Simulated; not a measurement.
Species: Ni. Configuration: [Ar] 3d8 4s2. Method: scalar-relativistic Kohn-Sham, r2SCAN, spin-polarised, spherical densities, finite nucleus; open shells are filled with parallel spins first; meta-GGA in the generalised Kohn-Sham scheme; Fermi nuclear charge, rms radius 3.7757 fm; computed with a radial shooting solver on a logarithmic mesh with Libxc functionals.

Unscreened Slater integrals over Kohn-Sham orbitals (hartree). They are taken over the spin-up orbitals.

\begin{tabular}{lr}
integral & value \\ \hline
F0(4s,4s) & 0.32805 \\
F0(4s,3d) & 0.42092 \\
G2(4s,3d) & 0.046823 \\
F0(4s,3p) & 0.42982 \\
G1(4s,3p) & 0.021100 \\
F0(3d,3d) & 0.95372 \\
F2(3d,3d) & 0.43268 \\
F4(3d,3d) & 0.26769 \\
F0(3d,3p) & 1.0458 \\
F2(3d,3p) & 0.48800 \\
G1(3d,3p) & 0.60348 \\
G3(3d,3p) & 0.36471 \\
F0(3p,3p) & 1.1639 \\
F2(3p,3p) & 0.58170 \\
\end{tabular}

Derived for the open shells (J is the average intra-shell exchange parameter used in DFT+U). 3d: Racah B = F2/49 - 5 F4/441 = 0.005795 hartree, C = 35 F4/441 = 0.02124 hartree, C/B = 3.67, F4/F2 = 0.619, J = (F2 + F4)/14 = 0.05003 hartree.

The run behind this took 0.24 s (wall time) on one thread (processor not recorded).
